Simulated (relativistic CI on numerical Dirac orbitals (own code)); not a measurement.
Inner-shell lines of Mt⁷⁴⁺

These numbers are calculated, not measured: Dirac-Coulomb-Breit CI, KLI orbitals optimised for each configuration, a model potential for QED, valence Slater integrals scaled by 0.9 (own radial code, finite nucleus).

CI space (outside the closed core 1s2 2p6 3s2 3p6 3d10): 2s2.4s2.4p5, 2s.4s2.4p6, 2s.4s2.4p5.5p, 2s.4s.4p6.5p, 2s2.4s.4p6. Levels of other configurations are missing.

The table holds the strongest lines. The upper levels have an inner-shell vacancy. Auger decay, open to those above the ionisation limit, is not computed, and radiative decays to configurations outside the model are missing too. Absolute energies can be off by a few tenths of a per cent, and at this charge the scaling can make term splittings too narrow, so close lines can change order. LS names give the leading component, which can be well under half, for lower levels too. Brackets number the levels in order of energy.

| λ (Å) | Upper | Lower | A (s⁻¹) | gA (s⁻¹) |
| --- | --- | --- | --- | --- |
| 0.363733 | 2s.4s2.4p6 2S_1/2 [4] | 2s2.4s2.4p5 2P°_1/2 [2] | 1.30e+15 | 2.60e+15 |
| 0.355424 | 2s.4s2.4p6 2S_1/2 [4] | 2s2.4s2.4p5 2P°_3/2 [1] | 9.23e+14 | 1.85e+15 |
| 0.336372 | 2s.4s2.4p5.5p 4P_3/2 [5] | 2s2.4s2.4p5 2P°_3/2 [1] | 1.94e+14 | 7.76e+14 |
| 0.336365 | 2s.4s2.4p5.5p 2D_5/2 [6] | 2s2.4s2.4p5 2P°_3/2 [1] | 3.65e+14 | 2.19e+15 |
| 0.336346 | 2s.4s2.4p5.5p 2P_1/2 [7] | 2s2.4s2.4p5 2P°_3/2 [1] | 3.71e+14 | 7.43e+14 |
| 0.336332 | 2s.4s.4p6.5p 4P°_3/2 [20] | 2s2.4s.4p6 2S_1/2 [3] | 3.64e+14 | 1.46e+15 |
| 0.336332 | 2s.4s2.4p5.5p 2D_3/2 [8] | 2s2.4s2.4p5 2P°_3/2 [1] | 1.67e+14 | 6.68e+14 |
| 0.336225 | 2s.4s2.4p5.5p 2D_3/2 [16] | 2s2.4s2.4p5 2P°_1/2 [2] | 3.65e+14 | 1.46e+15 |
| 0.336165 | 2s.4s.4p6.5p 2P°_1/2 [21] | 2s2.4s.4p6 2S_1/2 [3] | 2.60e+14 | 5.21e+14 |
| 0.336096 | 2s.4s2.4p5.5p 4P_1/2 [18] | 2s2.4s2.4p5 2P°_1/2 [2] | 2.99e+14 | 5.98e+14 |
| 0.333041 | 2s.4s2.4p5.5p 2P_3/2 [10] | 2s2.4s2.4p5 2P°_3/2 [1] | 1.04e+14 | 4.15e+14 |
| 0.333025 | 2s.4s2.4p5.5p 2P_1/2 [11] | 2s2.4s2.4p5 2P°_3/2 [1] | 1.89e+14 | 3.77e+14 |
| 0.333017 | 2s.4s2.4p5.5p 2D_5/2 [12] | 2s2.4s2.4p5 2P°_3/2 [1] | 2.86e+14 | 1.72e+15 |
| 0.332978 | 2s.4s.4p6.5p 2P°_3/2 [27] | 2s2.4s.4p6 2S_1/2 [3] | 2.05e+14 | 8.21e+14 |
| 0.332974 | 2s.4s2.4p5.5p 2P_3/2 [14] | 2s2.4s2.4p5 2P°_3/2 [1] | 1.87e+14 | 7.48e+14 |
| 0.33296 | 2s.4s.4p6.5p 2P°_1/2 [28] | 2s2.4s.4p6 2S_1/2 [3] | 2.95e+14 | 5.90e+14 |
| 0.332881 | 2s.4s2.4p5.5p 4P_3/2 [22] | 2s2.4s2.4p5 2P°_1/2 [2] | 5.45e+13 | 2.18e+14 |
| 0.332875 | 2s.4s2.4p5.5p 2P_1/2 [24] | 2s2.4s2.4p5 2P°_1/2 [2] | 2.88e+14 | 5.75e+14 |
| 0.332855 | 2s.4s2.4p5.5p 2D_3/2 [25] | 2s2.4s2.4p5 2P°_1/2 [2] | 2.33e+14 | 9.31e+14 |
| 0.332824 | 2s.4s.4p6.5p 2P°_3/2 [29] | 2s2.4s.4p6 2S_1/2 [3] | 8.54e+13 | 3.42e+14 |

Time and hardware: the run behind this needed 0.19 s (wall time) on one thread (processor not recorded).
